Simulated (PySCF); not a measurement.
Compound: C4H4AlF3O4S.
Atom-mapped SMILES: `[O:1]=[S:2](=[O:3])([C:4]1=[CH:5][O:6][AlH2-:7][O+:8]=[CH:9]1)[C:10]([F:11])([F:12])[F:13]`

Structure used (PBE0-D3(BJ)/def2-SVP), in Å, numbered top down from 1:
```xyz
17
C4H4AlF3O4S angstrom
O     -1.5712   -1.8745    1.6134
S     -1.5542   -0.4764    1.2171
O     -2.0696    0.5995    2.0475
C      0.0574   -0.0588    0.6777
C      0.4570    1.2916    0.7246
O      1.5960    1.7031    0.3970
Al     3.0758    0.6989   -0.2104
O      2.1160   -0.9206   -0.0797
C      0.9293   -1.0954    0.2889
C     -2.5354   -0.3926   -0.3660
F     -2.4594    0.8319   -0.8622
F     -3.7892   -0.6966   -0.1161
F     -2.0311   -1.2474   -1.2418
H     -0.2739    2.0374    1.0801
H      4.1841    0.7142    0.9164
H      3.3010    1.0225   -1.7417
H      0.5508   -2.1311    0.3176
```

Probes without a nucleus sit at each ring's centroid and 1 Å off its mean plane on both sides; NICS is minus the shielding there, NICSzz its component along the normal. Level: GIAO KT2/pcSseg-2 (PySCF, non-relativistic, gas phase) on the PBE0-D3(BJ)/def2-SVP geometry, one conformer.

Ring bond lengths (Å): C4–C5 1.409, C5–O6 1.255, O6–Al7 1.889, Al7–O8 1.887, O8–C9 1.255, C9–C4 1.409.

Task: What do the NICS probes read (ppm)?

Result: 
| ring | type | NICS(0) | NICS(1), two faces | NICS(1)zz, two faces | rms pucker (Å) | centre to ring atoms, mean (Å) |
| --- | --- | --- | --- | --- | --- | --- |
| C4–C5–O6–Al7–O8–C9 | 6-membered ring with Al and 2 O; formal bonds 2 double, 4 single | 3.8 | 0.9 / 1.1 | 6.0 / 6.5 | 0.01 | 1.50 |

Task: What can be read from them?

Result: 
- C4–C5–O6–Al7–O8–C9: mean NICS(1)zz 6.2 ppm, deshielded. Al7 has four or more neighbours, and the NICS criterion for π rings isn't applied.

Task: How do the values depend on the level or the medium?

Result: 
```json
{"level": "KT2/pcSseg-2, gas", "NICS(0), C4–C5–O6–Al7–O8–C9": "3.8", "mean NICS(1)zz, C4–C5–O6–Al7–O8–C9": "6.2"}
{"level": "PBE0/pcSseg-1, gas", "NICS(0), C4–C5–O6–Al7–O8–C9": "3.0", "mean NICS(1)zz, C4–C5–O6–Al7–O8–C9": "5.0"}
{"level": "PBE0/pcSseg-1, IEF-PCM chloroform", "NICS(0), C4–C5–O6–Al7–O8–C9": "2.9", "mean NICS(1)zz, C4–C5–O6–Al7–O8–C9": "4.7"}
{"level": "PBE0/pcSseg-1, IEF-PCM dichloromethane", "NICS(0), C4–C5–O6–Al7–O8–C9": "2.9", "mean NICS(1)zz, C4–C5–O6–Al7–O8–C9": "4.6"}
```

The geometry is the same throughout; the continuum's cavity takes Bondi-type radii × 1.2.

Wall-clock times with 17 atoms in the input: PBE0/pcSseg-1 NMR shielding (3 runs), 76 to 88 s each; KT2/pcSseg-2 NMR shielding, 4.4 min. They ran on one thread of Arm Neoverse V2. Each time covers all that its run computed. The hosts were shared with other jobs, which can slow a run.
